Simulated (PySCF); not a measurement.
# SMILES [F][W@OH17]([F])([F])([F])([F])[F], F$_{6}$W: shieldings with and without spin–orbit coupling

Atoms are numbered as in `[F:1][W@OH17:2]([F:3])([F:4])([F:5])([F:6])[F:7]`.

Calculated values (PySCF 2.14.0): GIAO shieldings, PBE/pcSseg-1 (x2c-TZVPall-2c with s functions decontracted on W), no solvent, Gaussian nuclear model, PBE0-D3(BJ)/def2-SVP geometry.

Isotropic shieldings, scalar-relativistic X2C:
```csv
atoms,σ (ppm)
W2,1601
F1,-45.1
F3,-45.2
F4,-45.3
F5,-45.6
F6,-45.4
F7,-45.5
```

Question: What does spin–orbit coupling add to each value?

Answer: 
```json
{"atoms": "W2", "place against the nearest atom past Zn": "itself", "spin change": "+3344", "σ, full (ppm)": "4945"}
{"atoms": "F1", "place against the nearest atom past Zn": "bonded", "spin change": "+4.4", "σ, full (ppm)": "-40.8"}
{"atoms": "F3", "place against the nearest atom past Zn": "bonded", "spin change": "+4.4", "σ, full (ppm)": "-40.9"}
{"atoms": "F4", "place against the nearest atom past Zn": "bonded", "spin change": "+4.4", "σ, full (ppm)": "-40.9"}
{"atoms": "F5", "place against the nearest atom past Zn": "bonded", "spin change": "+4.4", "σ, full (ppm)": "-41.2"}
{"atoms": "F6", "place against the nearest atom past Zn": "bonded", "spin change": "+4.4", "σ, full (ppm)": "-41.0"}
{"atoms": "F7", "place against the nearest atom past Zn": "bonded", "spin change": "+4.4", "σ, full (ppm)": "-41.1"}
```

Spin change: spin–orbit X2C less spin-free X2C; at a heavy nucleus it also holds the spin-dependent field terms, which shield all compounds of the element alike (a few ppm at F already).

Question: How much does spin–orbit coupling lower the total energy, and what happens to the HOMO–LUMO gap?

Answer: With screened-nuclear spin–orbit coupling the energy falls by 323.8 eV, nearly all of it in the cores of the heavy atoms; the gap goes from 5.38 to 5.19 eV.

Time and hardware: of two timed runs behind this (inputs of 7 atoms), the shorter took 49 s of wall time and the longer 3.9 min, on one thread of Intel Xeon Platinum 8488C. The hosts were shared with other jobs, which can slow a run.
